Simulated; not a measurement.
Reaction (ligand exchange at the Si–C bond): `BC(F)([SiH3])[SiH3]` + `[OH][Cd][Cl]` → `[SiH3][O][Cd][Cl]` + `BC(F)[SiH3]`

Calculated with an electronic-structure code (gas phase, PBE0-D4/def2-TZVP geometries, no zero-point term in ΔE). CBS: MP2 limit from def2 TZ/QZ plus the TZ coupled-cluster correction, frozen cores. Functionals use def2-TZVPP. B3LYP here is the variant with VWN-RPA as its local correlation; programs differ in this. def2 core potentials past Kr. For Cd outer-core shells are correlated without core-valence functions, which leaves a few kJ/mol of doubt a bond. Each species was taken in one conformer, which may not be the lowest.

`BC(F)([SiH3])[SiH3]`:

```xyz
13

B     0.287    1.660   -0.197
C     0.247    0.289    0.454
F     0.758    0.226    1.768
Si   -1.562   -0.326    0.517
Si    1.246   -0.948   -0.607
H    -0.138    1.760   -1.312
H     0.724    2.609    0.378
H    -1.579   -1.640    1.206
H    -2.074   -0.466   -0.869
H    -2.400    0.639    1.272
H     2.650   -0.484   -0.737
H     0.619   -1.052   -1.947
H     1.222   -2.266    0.074
```

`[OH][Cd][Cl]`:

Cartesian coordinates in Å:
```
O -1.004 0.841 0.653
Cd 0.300 -0.149 -0.425
Cl 1.771 -1.205 -1.781
H -1.067 0.512 1.553
```

`[SiH3][O][Cd][Cl]`:

Cartesian coordinates in Å:
```
Si -0.595 1.048 -0.372
O 0.764 0.185 -0.134
Cd 1.175 -1.598 0.546
Cl 1.760 -3.637 1.315
H -1.356 1.247 0.897
H -0.230 2.381 -0.919
H -1.518 0.374 -1.333
```

`BC(F)[SiH3]`:

Cartesian coordinates in Å:
```
B -0.622 0.169 -1.326
C 0.679 0.132 -0.544
F 1.430 1.301 -0.494
Si -0.012 -0.239 1.231
H -1.222 -0.862 -1.440
H -1.092 1.196 -1.710
H 1.347 -0.714 -0.743
H 1.013 0.240 2.189
H -0.229 -1.700 1.365
H -1.292 0.475 1.473
```

```json
{"level": "PBE-D4", "ΔE (kcal/mol)": "-19.2", "difference from CCSD(T)/CBS": "3.8"}
{"level": "r2SCAN-D4", "ΔE (kcal/mol)": "-22.7", "difference from CCSD(T)/CBS": "0.3"}
{"level": "PBE0-D4", "ΔE (kcal/mol)": "-21.6", "difference from CCSD(T)/CBS": "1.4"}
{"level": "ωB97X-V", "ΔE (kcal/mol)": "-23.6", "difference from CCSD(T)/CBS": "-0.6"}
{"level": "ωB97M-V", "ΔE (kcal/mol)": "-23.3", "difference from CCSD(T)/CBS": "-0.3"}
{"level": "PBE", "ΔE (kcal/mol)": "-20.4", "difference from CCSD(T)/CBS": "2.6"}
{"level": "PBE0", "ΔE (kcal/mol)": "-22.7", "difference from CCSD(T)/CBS": "0.3"}
{"level": "B3LYP", "ΔE (kcal/mol)": "-25.2", "difference from CCSD(T)/CBS": "-2.2"}
{"level": "MP2/def2-TZVPP", "ΔE (kcal/mol)": "-24.3", "difference from CCSD(T)/CBS": "-1.3"}
{"level": "SCS-MP2/def2-TZVPP", "ΔE (kcal/mol)": "-25.7", "difference from CCSD(T)/CBS": "-2.7"}
{"level": "CCSD(T)/def2-TZVPP", "ΔE (kcal/mol)": "-24.2", "difference from CCSD(T)/CBS": "-1.2"}
{"level": "HF/def2-QZVPP", "ΔE (kcal/mol)": "-32.1", "difference from CCSD(T)/CBS": "-9.1"}
{"level": "SCS-MP2/def2-QZVPP", "ΔE (kcal/mol)": "-25.1", "difference from CCSD(T)/CBS": "-2.1"}
{"level": "HF/CBS(def2)", "ΔE (kcal/mol)": "-32.1", "difference from CCSD(T)/CBS": "-9.1"}
{"level": "MP2/CBS(def2)", "ΔE (kcal/mol)": "-23.2", "difference from CCSD(T)/CBS": "-0.2"}
{"level": "CCSD/CBS(def2)", "ΔE (kcal/mol)": "-24.2", "difference from CCSD(T)/CBS": "-1.2"}
{"level": "CCSD(T)/CBS", "ΔE (kcal/mol)": "-23.0", "difference from CCSD(T)/CBS": "0"}
```

Largest T1 diagnostic among the species: 0.015.

From PBE to PBE0 (25 % exact exchange), in def2-TZVPP and without D4, ΔE moves by −2.3 kcal/mol. The D4 term adds +2.0 kcal/mol with B3LYP and +1.1 kcal/mol with PBE0; it sums over pairs of atoms, weighted by their polarisabilities, and B3LYP, whose exchange is more repulsive, gets the larger term. In def2-TZVPP, CCSD(T) changes the Hartree–Fock value by +7.8 kcal/mol (the triples alone add +1.2 kcal/mol) and MP2 changes it by +7.7 kcal/mol.

CCSD(T)/CBS has its own doubt, a few kJ/mol and more with outer-core shells, so smaller differences from it don't rank the levels.

Wall-clock times of runs on species here (4 to 13 atoms): PBE-D4/def2-TZVPP single point (4 runs), 1.6 to 3.2 s each; r2SCAN-D4/def2-TZVPP single point (4 runs), 4 to 6 s each; wB97X-V/def2-TZVPP single point (4 runs), 6 to 9.5 s each; wB97M-V/def2-TZVPP single point (4 runs), 7 to 13 s each; PBE0-D4/def2-TZVP relaxation (4 runs), 14 to 68 s each; CCSD(T)/def2-TZVPP single point (4 runs), 17 s to 3.1 min each. They ran on 2 to 4 threads of Arm Neoverse V1 or Arm Neoverse V2 (where recorded). Some hosts were shared, so the times are rough. The program was a development build.
